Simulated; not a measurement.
CH7ClOSi2 (`CO[SiH]([SiH3])Cl`). Charge 0, multiplicity 1.

Z-matrix (Å, degrees):
```
C
O 1 1.413
H 1 1.096 2 111.4
H 1 1.094 2 110.8 3 -121.3
H 1 1.091 2 108.0 3 119.4
Si 2 1.632 1 124.1 3 50.2
Cl 6 2.070 2 110.4 1 62.3
Si 6 2.334 2 107.6 1 -179.0
H 6 1.488 2 110.1 1 -52.8
H 8 1.485 6 109.5 2 -59.7
H 8 1.487 6 110.2 2 60.9
H 8 1.487 6 108.9 2 -179.4
```

Q: List the harmonic frequencies (cm⁻¹, unscaled) at PBE0-D4/def2-TZVP. (Best estimate.)

A: The calculation gave: 78, 90, 98, 105, 122, 234, 286, 406, 500, 528, 549, 775, 789, 828, 881, 934, 935, 1143, 1181, 1211, 1479, 1492, 1498, 2199, 2221, 2233, 2239, 3024, 3094, 3133.

Q: Is this a minimum?

A: Yes, all 30 modes are real.

Q: Give the ideal-gas thermochemistry at 298.15 K and 1 bar (rigid rotor, harmonic oscillator; point group C1, symmetry number 1).

A: Zero-point energy 205.1 kJ/mol; H(298) − E = 230.8 kJ/mol; entropy 392.4 J/(mol·K), of which translation 169.2, rotation 119.4, vibration 103.8; G(298) − E = 113.8 kJ/mol. Modes under 100 cm⁻¹ are hindered rotations or soft bends, so the harmonic entropy is rough.

Q: Rotational constants (cm⁻¹)?

A: 0.08658, 0.05839, 0.03756.

Wall-clock times of runs on this molecule (12 atoms): PBE0-D4/def2-TZVP relaxation, 51 s; PBE0-D4/def2-TZVP vibrational analysis, 3.2 min. They ran on 4 threads of Arm Neoverse V2. The hosts were shared with other jobs. The program was a development build.
